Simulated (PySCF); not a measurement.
SMILES [O+]#[C-]->[Rh+]1234(<-[C-]#[O+])<-[cH]5[cH]->1[cH]->2[cH-]->3[cH]->45, C7H5O2Rh: shieldings with and without spin–orbit coupling

Geometry (Å), atoms numbered from 1 in this order:
```xyz
15

Rh    0.0146   -0.0197   -0.8278
C     1.1818    0.0934    1.0654
C     0.4262   -1.1252    1.1488
C    -0.9360   -0.7715    1.1049
C    -1.0275    0.6707    1.0604
C     0.2792    1.2038    1.0970
H     2.2691    0.1622    1.0814
H     0.8367   -2.1319    1.1947
H    -1.7819   -1.4570    1.1227
H    -1.9537    1.2435    1.0459
H     0.5519    2.2571    1.0946
C     1.3301   -0.0461   -2.1230
O     2.1533   -0.0572   -2.9207
C    -1.2826   -0.0430   -2.1456
O    -2.0939   -0.0552   -2.9548
```

Calculated values (PySCF 2.14 with density-fitted X2C routines): GIAO shieldings, PBE0/pcSseg-1 (x2c-TZVPall-2c with s functions decontracted on Rh), isolated molecule, finite nuclei, PBE0-D3(BJ)/def2-SVP geometry.

Equivalent atoms are averaged.

Isotropic shieldings, spin-free X2C:
```json
{"atoms": "Rh1", "σ (ppm)": "794"}
{"atoms": "O13/O15", "σ (ppm)": "-76.1"}
{"atoms": "C2/C3/C4/C5/C6", "σ (ppm)": "93.1"}
{"atoms": "C12/C14", "σ (ppm)": "-34.8"}
{"atoms": "H7/H8/H9/H10/H11", "σ (ppm)": "25.91"}
```

**Question.** Give the shieldings of the two-component calculation and the changes.

**Answer.** 
```
           atoms  place against the nearest atom past Zn  spin change  σ, full (ppm)
             Rh1                                  itself         +598           1392
         O13/O15                            2 bonds away         +2.7          -73.4
  C2/C3/C4/C5/C6                                  bonded         +0.7           93.9
         C12/C14                                  bonded        +16.3          -18.5
H7/H8/H9/H10/H11                            2 bonds away        -0.12          25.79
```

Spin change: spin–orbit X2C less spin-free X2C; at a heavy nucleus it also holds the spin-dependent field terms, which shield all compounds of the element alike (a few ppm at F already). Among H and C the largest spin change is at C12/C14 (bonded): shielded by 16.3 ppm, so its chemical shift falls against a spin-free estimate.

**Question.** How much does spin–orbit coupling lower the total energy, and what happens to the HOMO–LUMO gap?

**Answer.** With screened-nuclear spin–orbit coupling the energy falls by 11.3 eV, nearly all of it in the cores of the heavy atoms; the gap goes from 4.90 to 4.89 eV.

Cost: of two timed runs behind this (inputs of 15 atoms), the shorter took 84 s of wall time and the longer 4.7 min, on one thread of Intel Xeon 6975P-C. The hosts were shared with other jobs.
